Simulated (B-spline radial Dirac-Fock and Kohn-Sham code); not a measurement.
**Form factor and incoherent scattering function of Cm⁹⁵⁺**

System: the Cm⁹⁵⁺ ion in the configuration 1s1.

Input of the calculation (task.json; shells as n, l, electrons):

```json
{"items": [{
  "Z": 96,
  "q": 95,
  "cfg": [[1, 0, 1]],
  "A": 247,
  "rrms": 5.8153,
  "do": ["scatter"],
  "s": [0.0, 0.05, 0.1, 0.15, 0.2, 0.25, 0.3, 0.35, 0.4, 0.45, 0.5, 0.6, 0.7, 0.8, 0.9, 1.0, 1.1, 1.2, 1.4, 1.6, 1.8, 2.0, 2.5, 3.0, 3.5, 4.0, 5.0, 6.0],
  "pz": [0, 0.1, 0.2, 0.3, 0.4, 0.5, 0.6, 0.8, 1.0, 1.2, 1.4, 1.6, 1.8, 2.0, 2.5, 3.0, 4.0, 5.0, 7.0, 10.0, 15.0, 20.0, 30.0, 40.0, 60.0, 100.0],
  "hv_scatter": [2000, 8047.8, 10000, 17479.3, 20000, 50000, 200000, 1000000]
}]}
```

Launch: `python xray_run.py task.json out`

Method: configuration-average Dirac-Fock orbitals. Computed with a radial finite-basis atomic code. f₀ is the Fourier transform of the spherical electron density, S the Waller-Hartree incoherent function, and s = sin θ/λ.

| s (Å⁻¹) | f₀ | S |
| --- | --- | --- |
| 0 | 1.000 | 0.000 |
| 0.05 | 1.000 | 0.000 |
| 0.1 | 1.000 | 0.000 |
| 0.15 | 1.000 | 0.000 |
| 0.2 | 1.000 | 0.000 |
| 0.25 | 1.000 | 0.000 |
| 0.3 | 1.000 | 0.000 |
| 0.35 | 1.000 | 0.000 |
| 0.4 | 1.000 | 0.001 |
| 0.45 | 1.000 | 0.001 |
| 0.5 | 1.000 | 0.001 |
| 0.6 | 0.999 | 0.001 |
| 0.7 | 0.999 | 0.002 |
| 0.8 | 0.999 | 0.002 |
| 0.9 | 0.999 | 0.003 |
| 1 | 0.998 | 0.003 |
| 1.1 | 0.998 | 0.004 |
| 1.2 | 0.998 | 0.005 |
| 1.4 | 0.997 | 0.007 |
| 1.6 | 0.996 | 0.009 |
| 1.8 | 0.995 | 0.011 |
| 2 | 0.993 | 0.013 |
| 2.5 | 0.990 | 0.021 |
| 3 | 0.985 | 0.029 |
| 3.5 | 0.980 | 0.040 |
| 4 | 0.974 | 0.052 |
| 5 | 0.960 | 0.079 |
| 6 | 0.943 | 0.111 |

f₀ starts at the number of electrons, 1. The sum of ⟨r²⟩ over the electrons is 0.0002266 bohr².
